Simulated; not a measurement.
All-electron atom: neutral cobalt in [Ar] 3d6 4s2 5s1 (not the ground configuration). All-electron calculation, non-relativistic Kohn-Sham, LDA (Slater exchange, Perdew-Wang correlation), spin-polarised, spherical densities, point nucleus; open shells are filled with parallel spins first. Program: a radial shooting solver on a logarithmic mesh with Libxc functionals.

X-ray form factor f0, the Fourier transform of the density (f0(0) = 27):

sin(theta)/lambda (1/angstrom),f0 (electrons)
0.05,25.769
0.1,24.134
0.15,22.503
0.2,20.746
0.25,19.041
0.3,17.447
0.4,14.590
0.5,12.206
0.6,10.337
0.8,7.958
1,6.707
1.25,5.725
1.5,4.883
2,3.373

The calculation behind this needed 0.15 s of wall time on one thread (processor not recorded).
